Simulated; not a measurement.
**Nudged elastic band run: C2H10Si2**

Input:

```yaml
crystal:
  periodic: [false, false, false]
  atoms:
    - { symbol: Si, position_ang: [-0.038702, -0.077084, 0.313644] }
    - { symbol: H, position_ang: [-0.36504, -0.28381, 1.760715] }
    - { symbol: Si, position_ang: [2.292325, 0.054097, 0.110566] }
    - { symbol: H, position_ang: [2.958706, -1.196286, 0.582998] }
    - { symbol: H, position_ang: [2.691865, 0.261014, -1.314936] }
    - { symbol: H, position_ang: [2.852048, 1.191888, 0.899769] }
    - { symbol: C, position_ang: [-0.837201, 1.533213, -0.269903] }
    - { symbol: H, position_ang: [-1.928232, 1.490146, -0.158724] }
    - { symbol: H, position_ang: [-0.474493, 2.393118, 0.305559] }
    - { symbol: H, position_ang: [-0.614916, 1.721351, -1.327759] }
    - { symbol: C, position_ang: [-0.699516, -1.543453, -0.678459] }
    - { symbol: H, position_ang: [-1.788445, -1.628235, -0.570753] }
    - { symbol: H, position_ang: [-0.475932, -1.428022, -1.746423] }
    - { symbol: H, position_ang: [-0.254265, -2.488034, -0.344293] }
basis:
  gaussian: { orbitals: "6-31G*" }
hamiltonian:
  xc: r2scan
  dispersion: d4
neb:
  order_check: false
  images: 9
  f_tol: 0.05
  max_iterations: 58
  final_atoms:
    - { symbol: Si, position_ang: [-0.01359617, -0.05472887, 0.32979234] }
    - { symbol: H, position_ang: [-0.26935018, -0.20407997, 1.79765657] }
    - { symbol: Si, position_ang: [2.30518089, 0.03506834, 0.00276927] }
    - { symbol: H, position_ang: [2.97326284, -1.22581206, 0.44766835] }
    - { symbol: H, position_ang: [2.62828103, 0.22613846, -1.44529639] }
    - { symbol: H, position_ang: [2.92539214, 1.16865874, 0.75338831] }
    - { symbol: C, position_ang: [-0.82040192, 1.54420614, -0.27266529] }
    - { symbol: H, position_ang: [-0.64221732, 1.69370783, -1.34487578] }
    - { symbol: H, position_ang: [-1.90608342, 1.51588636, -0.11378977] }
    - { symbol: H, position_ang: [-0.42608839, 2.41900029, 0.25791946] }
    - { symbol: C, position_ang: [-0.74288554, -1.5470474, -0.57104586] }
    - { symbol: H, position_ang: [-1.82837491, -1.60132554, -0.41741557] }
    - { symbol: H, position_ang: [-0.55941668, -1.4837137, -1.65086797] }
    - { symbol: H, position_ang: [-0.30550039, -2.48605564, -0.21123666] }
  initial_path:
    images:
      - { positions_ang: [[-0.038702, -0.077084, 0.313644], [-0.36504, -0.28381, 1.760715], [2.292325, 0.054097, 0.110566], [2.958706, -1.196286, 0.582998], [2.691865, 0.261014, -1.314936], [2.852048, 1.191888, 0.899769], [-0.837201, 1.533213, -0.269903], [-1.928232, 1.490146, -0.158724], [-0.474493, 2.393118, 0.305559], [-0.614916, 1.721351, -1.327759], [-0.699516, -1.543453, -0.678459], [-1.788445, -1.628235, -0.570753], [-0.475932, -1.428022, -1.746423], [-0.254265, -2.488034, -0.344293]] }
      - { positions_ang: [[-0.03056675, -0.06245088, 0.25143764], [-0.16552121, -0.22755895, 1.71619361], [2.30642499, 0.04826586, 0.19519161], [2.93424683, -1.22588888, 0.5371539], [2.63412015, 0.35386569, -1.20128115], [2.92603824, 1.096376, 1.01822203], [-0.85092883, 1.52914298, -0.33659108], [-1.93411439, 1.44139042, -0.29442406], [-0.55741432, 2.37334906, 0.28142093], [-0.57406209, 1.7571258, -1.36583034], [-0.73269532, -1.54248993, -0.66621434], [-1.70049765, -1.71474187, -0.4096612], [-0.70827993, -1.39296793, -1.66944485], [-0.22854772, -2.43351437, -0.4941717]] }
      - { positions_ang: [[-0.02243149, -0.04781776, 0.18923129], [0.03399758, -0.17130789, 1.67167221], [2.32052499, 0.04243472, 0.27981722], [2.90978766, -1.25549176, 0.4913098], [2.57637529, 0.44671739, -1.0876263], [3.00002847, 1.00086399, 1.13667506], [-0.86465665, 1.52507297, -0.40327917], [-1.93999679, 1.39263484, -0.43012412], [-0.64033564, 2.35358011, 0.25728286], [-0.53320818, 1.7929006, -1.40390169], [-0.76587465, -1.54152687, -0.65396969], [-1.6125503, -1.80124874, -0.2485694], [-0.94062785, -1.35791386, -1.59246669], [-0.20283044, -2.37899474, -0.64405039]] }
      - { positions_ang: [[-0.01429624, -0.03318463, 0.12702493], [0.23351637, -0.11505684, 1.62715082], [2.33462498, 0.03660358, 0.36444283], [2.88532848, -1.28509464, 0.4454657], [2.51863044, 0.53956908, -0.97397144], [3.07401871, 0.90535199, 1.2551281], [-0.87838448, 1.52100295, -0.46996725], [-1.94587918, 1.34387925, -0.56582418], [-0.72325695, 2.33381117, 0.23314479], [-0.49235427, 1.8286754, -1.44197303], [-0.79905397, -1.5405638, -0.64172503], [-1.52460296, -1.88775561, -0.0874776], [-1.17297578, -1.32285979, -1.51548854], [-0.17711316, -2.32447511, -0.79392909]] }
      - { positions_ang: [[-0.00616099, -0.01855151, 0.06481857], [0.43303516, -0.05880579, 1.58262943], [2.34872498, 0.03077244, 0.44906844], [2.86086931, -1.31469751, 0.39962161], [2.46088558, 0.63242077, -0.86031659], [3.14800895, 0.80983998, 1.37358113], [-0.8921123, 1.51693294, -0.53665533], [-1.95176157, 1.29512367, -0.70152424], [-0.80617827, 2.31404222, 0.20900673], [-0.45150036, 1.8644502, -1.48004438], [-0.8322333, -1.53960074, -0.62948037], [-1.43665561, -1.97426247, 0.0736142], [-1.40532371, -1.28780572, -1.43851039], [-0.15139588, -2.26995548, -0.94380778]] }
      - { positions_ang: [[0.00197427, -0.00391839, 0.00261221], [0.63255395, -0.00255473, 1.53810803], [2.36282497, 0.0249413, 0.53369405], [2.83641014, -1.34430039, 0.35377751], [2.40314073, 0.72527247, -0.74666174], [3.22199919, 0.71432798, 1.49203416], [-0.90584013, 1.51286292, -0.60334342], [-1.95764396, 1.24636809, -0.8372243], [-0.88909959, 2.29427328, 0.18486866], [-0.41064645, 1.900225, -1.51811572], [-0.86541262, -1.53863767, -0.61723572], [-1.34870826, -2.06076934, 0.234706], [-1.63767163, -1.25275165, -1.36153224], [-0.12567859, -2.21543585, -1.09368648]] }
      - { positions_ang: [[-0.00113982, -0.01408048, 0.06804824], [0.45217312, -0.04285978, 1.59001774], [2.35129615, 0.02696671, 0.42750909], [2.86378068, -1.32060273, 0.37255568], [2.44816879, 0.62544567, -0.88638867], [3.16267778, 0.80519413, 1.34430499], [-0.88875248, 1.51913157, -0.53720779], [-1.69455864, 1.33583604, -0.9387546], [-1.09249636, 2.13859589, 0.12513697], [-0.41373484, 2.00398006, -1.16290869], [-0.8409072, -1.54031962, -0.60799775], [-1.44464159, -1.96888058, 0.10428168], [-1.42202064, -1.29894406, -1.41939938], [-0.16164295, -2.26955981, -0.91719652]] }
      - { positions_ang: [[-0.00425391, -0.02424258, 0.13348426], [0.2717923, -0.08316483, 1.64192745], [2.33976734, 0.02899212, 0.32132414], [2.89115122, -1.29690506, 0.39133385], [2.49319685, 0.52561887, -1.0261156], [3.10335637, 0.89606028, 1.19657582], [-0.87166484, 1.52540021, -0.47107217], [-1.43147331, 1.42530399, -1.0402849], [-1.29589312, 1.98291851, 0.06540528], [-0.41682323, 2.10773512, -0.80770165], [-0.81640179, -1.54200156, -0.59875977], [-1.54057492, -1.87699182, -0.02614263], [-1.20636965, -1.34513647, -1.47726653], [-0.19760731, -2.32368377, -0.74070655]] }
      - { positions_ang: [[-0.00736799, -0.03440468, 0.19892029], [0.09141147, -0.12346987, 1.69383715], [2.32823852, 0.03101752, 0.21513918], [2.91852176, -1.27320739, 0.41011201], [2.53822491, 0.42579206, -1.16584253], [3.04403496, 0.98692643, 1.04884665], [-0.8545772, 1.53166885, -0.40493654], [-1.16838798, 1.51477194, -1.14181519], [-1.49928989, 1.82724113, 0.0056736], [-0.41991162, 2.21149017, -0.45249461], [-0.79189637, -1.54368351, -0.5895218], [-1.63650825, -1.78510306, -0.15656694], [-0.99071866, -1.39132888, -1.53513368], [-0.23357167, -2.37780772, -0.56421659]] }
      - { positions_ang: [[-0.01048208, -0.04456677, 0.26435632], [-0.08896935, -0.16377492, 1.74574686], [2.31670971, 0.03304293, 0.10895422], [2.9458923, -1.24950973, 0.42889018], [2.58325297, 0.32596526, -1.30556946], [2.98471355, 1.07779259, 0.90111748], [-0.83748956, 1.5379375, -0.33880092], [-0.90530265, 1.60423989, -1.24334549], [-1.70268665, 1.67156375, -0.05405809], [-0.423, 2.31524523, -0.09728758], [-0.76739095, -1.54536545, -0.58028383], [-1.73244158, -1.6932143, -0.28699126], [-0.77506767, -1.43752129, -1.59300082], [-0.26953603, -2.43193168, -0.38772663]] }
      - { positions_ang: [[-0.01359617, -0.05472887, 0.32979234], [-0.26935018, -0.20407997, 1.79765657], [2.30518089, 0.03506834, 0.00276927], [2.97326284, -1.22581206, 0.44766835], [2.62828103, 0.22613846, -1.44529639], [2.92539214, 1.16865874, 0.75338831], [-0.82040192, 1.54420614, -0.27266529], [-0.64221732, 1.69370783, -1.34487578], [-1.90608342, 1.51588636, -0.11378977], [-0.42608839, 2.41900029, 0.25791946], [-0.74288554, -1.5470474, -0.57104586], [-1.82837491, -1.60132554, -0.41741557], [-0.55941668, -1.4837137, -1.65086797], [-0.30550039, -2.48605564, -0.21123666]] }
```

Launched with:

```bash
$ dft run input.yaml --threads 2 --pin off --max-ram 3072MiB --backend cpu --events-out ev --progress --plain --runs-dir out
```

Output, in part (warnings, iteration lines, the closing report on the highest movable image, with atoms numbered from 0):

```
NEB end point (image 0): max|allowed force component| = 5.712e-3 eV/Å (the criterion of neb.relax_end_points is 1.000e-2)
NEB end point (image 10): max|allowed force component| = 2.046e-2 eV/Å (the criterion of neb.relax_end_points is 1.000e-2)
NEB iter   1: max|band force component| = 2.370e1 eV/Å  barrier→ = 9.5254 eV  barrier← = 9.5254 eV  Δτ_max = 0.2000 Å  (294 SCF iters)
NEB iter   2: max|band force component| = 4.564e0 eV/Å  barrier→ = 1.5990 eV  barrier← = 1.5990 eV  Δτ_max = 0.1988 Å  (259 SCF iters)
NEB iter   3: max|band force component| = 2.360e0 eV/Å  barrier→ = 0.9934 eV  barrier← = 0.9934 eV  Δτ_max = 0.1990 Å  (239 SCF iters)
NEB iter   4: max|band force component| = 9.198e-1 eV/Å  barrier→ = 0.4481 eV  barrier← = 0.4480 eV  Δτ_max = 0.2000 Å  (235 SCF iters)
NEB iter   5: max|band force component| = 2.880e-1 eV/Å  barrier→ = 0.1946 eV  barrier← = 0.1945 eV  CI = image 5  Δτ_max = 0.2000 Å  (234 SCF iters)
NEB iter   6: max|band force component| = 2.222e-1 eV/Å  barrier→ = 0.1331 eV  barrier← = 0.1330 eV  CI = image 5  Δτ_max = 0.1985 Å  (233 SCF iters)
NEB iter   7: max|band force component| = 2.275e-1 eV/Å  barrier→ = 0.1059 eV  barrier← = 0.1059 eV  CI = image 5  Δτ_max = 0.1943 Å  (234 SCF iters)
NEB iter   8: max|band force component| = 1.558e-1 eV/Å  barrier→ = 0.0899 eV  barrier← = 0.0898 eV  CI = image 5  Δτ_max = 0.1662 Å  (233 SCF iters)
NEB iter   9: max|band force component| = 1.612e-1 eV/Å  barrier→ = 0.0804 eV  barrier← = 0.0803 eV  CI = image 5  Δτ_max = 0.0841 Å  (233 SCF iters)
NEB iter  10: max|band force component| = 6.552e-1 eV/Å  barrier→ = 0.0750 eV  barrier← = 0.0750 eV  CI = image 7  Δτ_max = 0.0842 Å  (236 SCF iters)
NEB iter  11: max|band force component| = 1.665e-1 eV/Å  barrier→ = 0.0743 eV  barrier← = 0.0742 eV  CI = image 5  Δτ_max = 0.1673 Å  (240 SCF iters)
NEB iter  12: max|band force component| = 8.074e-1 eV/Å  barrier→ = 0.0683 eV  barrier← = 0.0683 eV  CI = image 7  Δτ_max = 0.1673 Å  (231 SCF iters)
NEB iter  13: max|band force component| = 8.410e-1 eV/Å  barrier→ = 0.0674 eV  barrier← = 0.0673 eV  CI = image 7  Δτ_max = 0.1977 Å  (234 SCF iters)
NEB iter  14: max|band force component| = 5.197e-1 eV/Å  barrier→ = 0.0675 eV  barrier← = 0.0674 eV  CI = image 5  Δτ_max = 0.1979 Å  (234 SCF iters)
NEB iter  15: max|band force component| = 5.353e-1 eV/Å  barrier→ = 0.0673 eV  barrier← = 0.0672 eV  CI = image 6  Δτ_max = 0.1445 Å  (233 SCF iters)
NEB iter  16: max|band force component| = 6.603e-2 eV/Å  barrier→ = 0.0678 eV  barrier← = 0.0678 eV  CI = image 6  Δτ_max = 0.0555 Å  (237 SCF iters)
NEB iter  17: max|band force component| = 5.205e-2 eV/Å  barrier→ = 0.0671 eV  barrier← = 0.0670 eV  CI = image 6  Δτ_max = 0.0437 Å  (242 SCF iters)
NEB iter  18: max|band force component| = 3.236e-2 eV/Å  barrier→ = 0.0668 eV  barrier← = 0.0667 eV  CI = image 6  Δτ_max = 0.0000 Å  (481 SCF iters)
Total energy: -17988.76565000 eV, -661.0749444142 hartree
Atom 0 at    -0.007527    -0.055319     0.329288 Å, force    -0.009660     0.018205    -0.008128 eV/Å
Atom 1 at    -0.255006    -0.226758     1.796043 Å, force     0.005431    -0.001869    -0.000494 eV/Å
Atom 2 at     2.310307     0.026325    -0.003794 Å, force     0.000304    -0.010688     0.003858 eV/Å
Atom 3 at     2.982255    -1.223211     0.462817 Å, force     0.006370     0.000918    -0.002420 eV/Å
Atom 4 at     2.628255     0.191939    -1.455302 Å, force    -0.001407    -0.002127     0.001743 eV/Å
Atom 5 at     2.934087     1.175533     0.718362 Å, force    -0.005810    -0.000379     0.001086 eV/Å
Atom 6 at    -0.828188     1.555126    -0.260875 Å, force    -0.002392    -0.003099     0.002696 eV/Å
Atom 7 at    -1.574867     1.340761    -1.035491 Å, force    -0.003398    -0.002267    -0.002229 eV/Å
Atom 8 at    -1.341308     2.060585     0.564998 Å, force    -0.001130     0.003631     0.002760 eV/Å
Atom 9 at    -0.108728     2.264308    -0.685542 Å, force     0.004180     0.001160    -0.001428 eV/Å
Atom 10 at    -0.738700    -1.545551    -0.575438 Å, force     0.006658    -0.004526     0.007666 eV/Å
Atom 11 at    -1.824029    -1.598898    -0.419978 Å, force     0.003036     0.000777     0.000555 eV/Å
Atom 12 at    -0.556913    -1.479558    -1.655363 Å, force     0.000496     0.002376    -0.001083 eV/Å
Atom 13 at    -0.301436    -2.485378    -0.217725 Å, force    -0.002680    -0.002112    -0.004582 eV/Å
Dipole moment:    -0.246253     0.013538    -0.104184 e Å
```

It converged. A vibrational analysis at the climbing image gives one clearly imaginary mode, 166i cm⁻¹: a first-order saddle point.

Final band:

| image | path coordinate (Å) | energy (eV) |
| --- | --- | --- |
| 0 | 0.00 | 0.000 |
| 1 | 0.30 | 0.004 |
| 2 | 0.60 | 0.016 |
| 3 | 0.90 | 0.032 |
| 4 | 1.20 | 0.049 |
| 5 | 1.50 | 0.062 |
| 6 | 1.81 | 0.067 |
| 7 | 2.26 | 0.057 |
| 8 | 2.71 | 0.034 |
| 9 | 3.16 | 0.010 |
| 10 | 3.61 | 0.000 |

Time of the run: 6.9 min on 2 threads of AMD EPYC 7B13 (Zen 3), on a shared host, peak memory 0.18 GiB.
